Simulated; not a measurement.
All-electron atom: Yb XLVIII in [Ar] 3d5.

Calculated with a radial shooting solver on a logarithmic mesh with Libxc functionals: Dirac Kohn-Sham, exchange-only PBE, spin-unpolarised, spherical densities, finite nucleus; open shells fill j = l - 1/2 first; Fermi nuclear charge, rms radius 5.3108 fm.

Energy parts (eV):
total: -332949.60
kinetic: 374660.29
electron-nucleus: -755111.68
Hartree: 52736.60
exchange: -5234.80

Orbitals (lengths in bohr, moments of r in powers of bohr):
| orbital | occ. | eigenvalue (eV) | <r^2> |
|---|---|---|---|
| 1s1/2 | 2 | -63938.74 | 0.0005299 |
| 2s1/2 | 2 | -13077.92 | 0.008062 |
| 2p1/2 | 2 | -12620.97 | 0.005789 |
| 2p3/2 | 4 | -11563.58 | 0.006969 |
| 3s1/2 | 2 | -4776.335 | 0.04881 |
| 3p1/2 | 2 | -4589.459 | 0.04441 |
| 3p3/2 | 4 | -4337.927 | 0.04981 |
| 3d3/2 | 4 | -4046.166 | 0.03760 |
| 3d5/2 | 1 | -3988.614 | 0.03904 |

The highest occupied level is 3d5/2 at -3988.6 eV. For comparison, the ionisation energy in NIST's Atomic Spectra Database is 4051 eV (theoretical). In exact Kohn-Sham theory the highest level is minus the ionisation energy, but local and semilocal functionals leave it too shallow, through self-interaction and a potential that decays too fast; potentials with the right tail come closer. The electron density at the nucleus is 1.023e+06 e/bohr^3.

Beside tabulated values, note that spin-unpolarised runs miss the spin-polarisation part of the exchange energy of open shells.

Timing: the run behind this took 0.07 s of wall time on one thread (processor not recorded).
